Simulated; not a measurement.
Values are calculated unless marked as measured or tabulated.
Task: Numerical settings for neutral seaborgium, [Rn] 5f14 6d4 7s2. Code: a radial shooting solver on a logarithmic mesh with Libxc functionals. Model: non-relativistic Kohn-Sham, LDA (Slater exchange, Perdew-Wang correlation), spin-polarised, spherical densities, point nucleus; open shells are filled with parallel spins first (spin-orbit coupling, left out, can overturn this in heavy ions); relativity is left out, which matters for an element this heavy. The defaults (mesh step 0.008 in ln r, mesh end at 40 bohr or more with all orbitals vanishing there, Anderson mixing 0.5 over 9 steps, residual threshold near 1e-9 with the energy settled to 1e-9 hartree or 1e-11 of itself, here a cap of 96 iterations) give E = -35917.973 hartree and 7s at -4.018 eV in 14 iterations. Times are rough (one thread of a shared host). One setting is changed at a time: mesh step in ln r 0.012; mesh step in ln r 0.02; mesh step in ln r 0.12; mesh end (bohr) 5; mesh end (bohr) 8; residual threshold 1e-16; residual threshold 1e-13; mixing 0.05; linear mixing, mixing 0.05; linear mixing, mixing 0.5; mixing history 20; iteration cap 3. Which runs fail to converge, and which converge to a wrong energy?

Result: Not converged within the cap: mesh step in ln r 0.12; residual threshold 1e-16; linear mixing, mixing 0.05; iteration cap 3. Settled on a wrong energy, with an occupied level pushed above zero by the early mesh end: mesh end (bohr) 5 (+0.281 hartree). Apart from these: settings that end as converged yet miss the energy by more than 1 mhartree: mesh end (bohr) 8 (+0.0111 hartree).

Time and hardware: 13 timed runs behind this (5 unconverged or failed) lasted 0.01 to 2.8 s of wall time each (median 0.29 s), on one thread of Intel Xeon 6975P-C. The machines were shared with other jobs.
